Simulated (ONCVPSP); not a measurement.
## Hardness and transferability of assorted potentials

Generated with ld1.x 7.5 (TM, RRKJ, ultrasoft, PAW), atompaw 4.2 or ONCVPSP 4.0.1. The cutoff is in Ry: for ld1.x and atompaw files where the sum of valence levels is converged to 10 mRy in a Bessel basis, for ONCV files where the hardest occupied wave has 1 mHa per electron of residual kinetic energy. The error is the largest all-electron minus pseudo excitation energy over each file’s own test configurations (ionisations up to +4, promotions, holes and added fractions of an electron), all of which were solved. The labels leave out finer settings (local radius, basis sizes, second energies), which also bear on the numbers. Spin-polarised tests are not counted. The rows are a selection from randomly drawn settings: files with unsolved tests, undetermined cutoffs or missed reference levels are left out.

A true bound ghost makes a file unfit for plane-wave use even where its test errors are small: the radial tests pick states by their node count and pass the ghost by.

```csv
element,potential,cutoff (Ry),largest error (meV),bound ghosts
B,"ONCV, PBE, scalar-relativistic, rc 1.15/2.65/2.90 (spd), local smoothed, core correction yes, reference 2s2 2p1, qcut 5.6/6.1/3.1, projectors 1/2/1",27,+190,none
Sc,"ONCV, PBEsol, scalar-relativistic, rc 3.00/3.05/2.15 (spd), local smoothed, core correction no, reference 3d1 4s1.5, qcut 2.1/2.6/7.5, projectors 2/2/3",39,+131,none
Kr,"ONCV, BLYP, scalar-relativistic, rc 0.90/0.90/0.90 (spd), local d, core correction yes, reference 3s2 3p6 3d10 4s2 4p6, qcut 11/15.4/18.2, projectors 2/2/0",264,-933,s
Ir,"ONCV, LDA (Perdew-Wang 92), scalar-relativistic, rc 1.90/1.10/1.65 (spd), local smoothed, core correction yes, reference 5s2 5p6 5d7 6s2, qcut 9.8/6.8/6.3, projectors 3/2/2",208,-20,none
Hg,"ONCV, PBE, scalar-relativistic, rc 1.45/1.65/1.70 (spd), local smoothed, core correction yes, reference 5s2 5p6 5d10 6s2, qcut 9.6/6.4/8.6, projectors 2/2/2",63,-283,none
Np,"ONCV, PBEsol, scalar-relativistic, rc 2.20/2.55/4.00/1.60 (spdf), local smoothed, core correction no, reference 5f4 6s2 6p6 6d1, qcut 4.6/5.4/4.3/10, projectors 2/2/2/2",82,+9.9,s
```

**Question.** Fill in the row for P: ONCV, LDA (Perdew-Wang 92), scalar-relativistic, rc 0.70/1.00/1.00 (spd), local smoothed, core correction yes, reference 2s2 2p6 3s2 3p3, qcut 22.8/14.1/10.4, projectors 2/2/1.

**Answer.** cutoff 296 Ry, largest error +10 meV, bound ghosts: none.

**Question.** Fill in the row for Cl: ONCV, Wu-Cohen, scalar-relativistic, rc 1.10/1.50/1.65 (spd), local smoothed, core correction no, reference 3s1.75 3p5.25, qcut 7.5/5.3/6.3, projectors 2/2/2.

**Answer.** cutoff 32 Ry, largest error +8.0 meV, bound ghosts: s.

**Question.** Fill in the row for Th: ONCV, PBEsol, fully relativistic, rc 2.45/2.20/2.65/2.60 (spdf), local smoothed, core correction yes, reference 6s2 6p6 6d2 7s1, qcut 5.5/3.7/3.5/4, projectors 2/2/3/2.

**Answer.** cutoff 41 Ry, largest error -7.1 meV, bound ghosts: none.

Cost: 9 timed runs behind this needed 2.6 to 8.3 s of wall time each (median 3.8 s), on one thread (processor not recorded).
